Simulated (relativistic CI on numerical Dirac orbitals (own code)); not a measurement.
# Sensitivity of the levels of Mt43+ to α and to the nuclear radius

These numbers are calculated, not measured: Dirac-Coulomb-Breit CI, separate exchange-only KLI orbitals for each configuration, derivatives by finite differences, unscaled Slater integrals, QED left out (own radial code, finite nucleus).

Configuration list (outside the closed core [Kr] 4d10 4f14): 5s2 5p4, 5s 5p5, 5s2 5p3 5d, 5p6, 5s2 5p2 5d2, 5s2 5p3 5f, 5s 5p4 5d, 5s2 5p2 5f2. Levels of other configurations are missing.

With x = (α/α₀)² − 1 an excitation energy changes as ω = ω₀ + qx; K = 2q/ω₀ is the relative enhancement. Terms are leading LS components, so labels can repeat. The field-shift factor is F = δν/δ⟨r²⟩ for the transition from the lowest level.

Lowest level 5s2 5p4 3P_2.

| Level | ω₀ (cm⁻¹) | q (cm⁻¹) | F (GHz/fm²) |
| --- | --- | --- | --- |
| 5s2 5p4 1S_0 | 62578 | 2015 | 10.7 |
| 5s2 5p3 5d 3D°_2 | 1290686 | 72290 | 248 |
| 5s2 5p3 5d 3P°_0 | 1309955 | 72030 | 257 |
| 5s2 5p3 5d 3D°_1 | 1318773 | 80750 | 195 |
| 5s2 5p3 5d 3F°_3 | 1319679 | 74900 | 262 |
| 5s2 5p3 5d 3F°_4 | 1596893 | 376600 | 349 |
| 5s2 5p3 5d 3D°_2 | 1634111 | 399200 | 197 |
| 5s2 5p3 5d 3D°_3 | 1712092 | 388600 | 324 |
| 5s2 5p3 5d 3D°_1 | 1735716 | 391700 | 297 |
| 5s2 5p4 3P_1 | 1754026 | 2.988e+06 | -4820 |
| 5s2 5p4 1D_2 | 1782415 | 2.977e+06 | -4810 |
| 5s2 5p2 5d2 3F_2 | 2584346 | 169300 | 381 |
| 5s2 5p2 5d2 3P_0 | 2644483 | 174200 | 376 |
| 5s 5p5 3P°_2 | 2662867 | 3.198e+06 | -22700 |
| 5s 5p5 1P°_1 | 2754886 | 3.182e+06 | -21700 |
| 5s2 5p2 5d2 3F_3 | 2922085 | 486700 | 429 |
| 5s2 5p2 5d2 1G_4 | 2946368 | 470900 | 447 |
| 5s2 5p2 5d2 3P_2 | 2948989 | 486900 | 426 |
| 5s2 5p2 5d2 3P_1 | 2963590 | 492900 | 398 |
| 5s2 5p3 5d 3F°_2 | 3019066 | 3.067e+06 | -4580 |
| 5s2 5p3 5d 3D°_1 | 3020055 | 3.071e+06 | -4840 |
| 5s2 5p3 5d 5D°_0 | 3027119 | 3.077e+06 | -4620 |
| 5s2 5p3 5d 3G°_3 | 3046769 | 3.066e+06 | -4560 |

At this charge energies of transitions that change n are usually good to better than 1 %, and those within a shell (Δn = 0) to a few per cent.

Task: Which transition from the lowest level has the largest |K|?

Result: 5s2 5p4 3P_1 at 1754026 cm⁻¹, K = 3.41.
